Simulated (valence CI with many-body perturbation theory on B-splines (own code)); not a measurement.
# Fr⁷⁴⁺: calculated level list

Level of theory: relativistic CI+MBPT: three valence electrons over a frozen Dirac-Fock core [Ne], radial functions for each j: 11 s, 11 p, 9 d, 7 f, 5 g, 2 h, 1 i, with the one-electron correlation potential Σ1 (screened to all orders), the two-electron term Σ2, the three-electron term Σ3, Breit, model QED; selected single and double excitations, second order for the rest (own B-spline code, finite nucleus).

No measured spectrum was set against this ion. As an estimate, large intervals hold to a few tenths of a per cent, small ones and those within an open d or f shell to about a per cent.

Levels 1 to 45 of 70, with energies above the lowest level, (3s^2 3p1/2) J=1/2. "Leading %" is the weight of the configuration and term that name the level; weights of strongly mixed levels are sums over their largest components and can fall short. In the jj column 3d3/2^4 stands for four electrons in 3d with j = 3/2. Lifetimes count E1, E2, E3, M1 and M2 decay at the calculated energies, and are blank where another channel may lead or the interval is too uncertain; long ones can be off by a factor of two.

| No. | Configuration | Term | J | E (eV) | Leading % | Leading jj | Second component | Lifetime |
| --- | --- | --- | --- | --- | --- | --- | --- | --- |
| 1 | 3s2 3p | 2P° | 1/2 | 0.0 | 100 | 3s^2 3p1/2 (100 %) |  |  |
| 2 | 3s 3p2 | 4P | 1/2 | 220.1 | 49 | 3s 3p1/2^2 (100 %) | 32 % 3s 3p2 2S | 16.1 ps |
| 3 | 3s2 3p | 2P° | 3/2 | 797.6 | 99 | 3s^2 3p3/2 (99 %) |  | 187 ps |
| 4 | 3s 3p2 | 4P | 3/2 | 978.6 | 87 | 3s 3p1/2 3p3/2 (99 %) | 10 % 3s 3p2 2D | 14.5 ps |
| 5 | 3s 3p2 | 2D | 5/2 | 1001.6 | 64 | 3s 3p1/2 3p3/2 (99 %) | 36 % 3s 3p2 4P | 42.4 ps |
| 6 | 3s 3p2 | 2D | 3/2 | 1024.3 | 42 | 3s 3p1/2 3p3/2 (75 %) | 29 % 3s 3p2 2P | 392 fs |
| 7 | 3s 3p2 | 2P | 1/2 | 1039.1 | 68 | 3s 3p1/2 3p3/2 (100 %) | 31 % 3s 3p2 4P | 82.4 fs |
| 8 | 3s2 3d | 2D | 3/2 | 1088.4 | 74 | 3s^2 3d3/2 (74 %) | 16 % 3s 3p2 2D | 60.7 fs |
| 9 | 3s 3p 3d | 4F° | 3/2 | 1233.1 | 51 | 3s 3p1/2 3d3/2 (77 %) | 13 % 3s 3p 3d 2D° | 3.10 ps |
| 10 | 3s2 3d | 2D | 5/2 | 1247.6 | 98 | 3s^2 3d5/2 (98 %) |  | 1.55 ps |
| 11 | 3p3 | 2P° | 3/2 | 1251.1 | 28 | 3p1/2^2 3p3/2 (57 %) | 26 % 3s 3p 3d 4F° | 574 fs |
| 12 | 3s 3p 3d | 4F° | 5/2 | 1260.0 | 39 | 3s 3p1/2 3d3/2 (99 %) | 35 % 3s 3p 3d 2F° | 23.4 ps |
| 13 | 3s 3p 3d | 4D° | 1/2 | 1293.9 | 54 | 3s 3p1/2 3d3/2 (100 %) | 40 % 3s 3p 3d 2P° | 106 fs |
| 14 | 3s 3p 3d | 4D° | 3/2 | 1306.2 | 27 | 3s 3p1/2 3d3/2 (81 %) | 22 % 3s 3p 3d 2P° | 63.3 fs |
| 15 | 3s 3p 3d | 4P° | 5/2 | 1433.2 | 38 | 3s 3p1/2 3d5/2 (100 %) | 32 % 3s 3p 3d 4D° | 1.62 ps |
| 16 | 3s 3p 3d | 2F° | 7/2 | 1452.2 | 38 | 3s 3p1/2 3d5/2 (100 %) | 38 % 3s 3p 3d 4F° | 1.96 ps |
| 17 | 3s 3p 3d | 2F° | 5/2 | 1464.4 | 50 | 3s 3p1/2 3d5/2 (99 %) | 23 % 3s 3p 3d 2D° | 1.75 ps |
| 18 | 3s 3p 3d | 2P° | 3/2 | 1468.9 | 38 | 3s 3p1/2 3d5/2 (96 %) | 32 % 3s 3p 3d 2D° | 755 fs |
| 19 | 3p2 3d | 2D | 3/2 | 1502.9 | 43 | 3p1/2^2 3d3/2 (99 %) | 33 % 3p2 3d 4F | 4.50 ps |
| 20 | 3p2 3d | 2D | 5/2 | 1696.2 | 35 | 3p1/2^2 3d5/2 (99 %) | 19 % 3p2 3d 4D | 1.51 ps |
| 21 | 3s 3p2 | 4P | 5/2 | 1789.6 | 63 | 3s 3p3/2^2 (100 %) | 36 % 3s 3p2 2D | 344 fs |
| 22 | 3s 3p2 | 2S | 1/2 | 1836.3 | 67 | 3s 3p3/2^2 (99 %) | 20 % 3s 3p2 4P | 114 fs |
| 23 | 3s 3p2 | 2P | 3/2 | 1845.0 | 59 | 3s 3p3/2^2 (99 %) | 32 % 3s 3p2 2D | 55.9 fs |
| 24 | 3p3 | 2D° | 5/2 | 2025.4 | 57 | 3p1/2 3p3/2^2 (57 %) | 16 % 3s 3p 3d 2D° | 221 fs |
| 25 | 3p3 | 4S° | 3/2 | 2034.6 | 48 | 3p1/2 3p3/2^2 (87 %) | 40 % 3p3 2D° | 80.9 fs |
| 26 | 3p3 | 2P° | 1/2 | 2054.2 | 54 | 3p1/2 3p3/2^2 (54 %) | 32 % 3s 3p 3d 4P° | 105 fs |
| 27 | 3s 3p 3d | 4D° | 3/2 | 2058.2 | 42 | 3s 3p3/2 3d3/2 (93 %) | 30 % 3s 3p 3d 4P° | 92.9 fs |
| 28 | 3s 3p 3d | 4P° | 1/2 | 2061.6 | 50 | 3s 3p3/2 3d3/2 (72 %) | 26 % 3p3 2P° | 126 fs |
| 29 | 3s 3p 3d | 2F° | 7/2 | 2066.7 | 44 | 3s 3p3/2 3d3/2 (98 %) | 42 % 3s 3p 3d 4F° | 148 fs |
| 30 | 3s 3p 3d | 4D° | 5/2 | 2067.4 | 29 | 3s 3p3/2 3d3/2 (70 %) | 27 % 3p3 2D° | 72.5 fs |
| 31 | 3s 3p 3d | 2D° | 3/2 | 2103.8 | 58 | 3s 3p3/2 3d3/2 (92 %) | 17 % 3s 3p 3d 4P° | 51.0 fs |
| 32 | 3s 3p 3d | 2F° | 5/2 | 2117.2 | 60 | 3s 3p3/2 3d3/2 (87 %) | 12 % 3p3 2D° | 43.7 fs |
| 33 | 3s 3p 3d | 2P° | 1/2 | 2126.0 | 57 | 3s 3p3/2 3d3/2 (81 %) | 19 % 3s 3p 3d 4D° | 39.9 fs |
| 34 | 3s 3p 3d | 4F° | 9/2 | 2205.6 | 100 | 3s 3p3/2 3d5/2 (100 %) |  | 426 ps |
| 35 | 3s 3p 3d | 2D° | 5/2 | 2232.8 | 45 | 3s 3p3/2 3d5/2 (99 %) | 39 % 3s 3p 3d 4P° | 423 fs |
| 36 | 3s 3p 3d | 2F° | 7/2 | 2242.2 | 47 | 3s 3p3/2 3d5/2 (98 %) | 44 % 3s 3p 3d 4D° | 821 fs |
| 37 | 3s 3p 3d | 2D° | 3/2 | 2247.7 | 44 | 3s 3p3/2 3d5/2 (97 %) | 37 % 3s 3p 3d 2P° | 483 fs |
| 38 | 3p2 3d | 2F | 5/2 | 2266.3 | 47 | 3p1/2 3p3/2 3d3/2 (90 %) | 34 % 3p2 3d 4F | 218 fs |
| 39 | 3s 3p 3d | 2F° | 7/2 | 2267.4 | 70 | 3s 3p3/2 3d5/2 (100 %) | 19 % 3s 3p 3d 4D° | 92.6 fs |
| 40 | 3p2 3d | 4F | 3/2 | 2276.7 | 41 | 3p1/2 3p3/2 3d3/2 (98 %) | 25 % 3p2 3d 4D | 125 fs |
| 41 | 3s 3p 3d | 2P° | 1/2 | 2276.9 | 83 | 3s 3p3/2 3d5/2 (97 %) | 8 % 3s 3p 3d 4D° | 672 fs |
| 42 | 3p2 3d | 4D | 1/2 | 2280.4 | 80 | 3p1/2 3p3/2 3d3/2 (100 %) | 16 % 3p2 3d 2P | 110 fs |
| 43 | 3p2 3d | 2G | 7/2 | 2286.7 | 55 | 3p1/2 3p3/2 3d3/2 (98 %) | 25 % 3p2 3d 2F | 130 fs |
| 44 | 3s 3p 3d | 2P° | 3/2 | 2291.2 | 73 | 3s 3p3/2 3d5/2 (99 %) | 10 % 3s 3p 3d 4P° | 83.9 fs |
| 45 | 3s 3p 3d | 2D° | 5/2 | 2293.5 | 62 | 3s 3p3/2 3d5/2 (97 %) | 22 % 3s 3p 3d 2F° | 86.7 fs |

The ionisation energy to 3s2 1S_0 of the next ion comes out as 10070 eV (NIST: 10070 ± 90 eV (theoretical)). All 70 levels together are meant to be complete up to 2613.2 eV.

The run behind this needed 96 s of wall time on one thread of AMD EPYC 7B13 (Zen 3). The host was shared with other jobs.
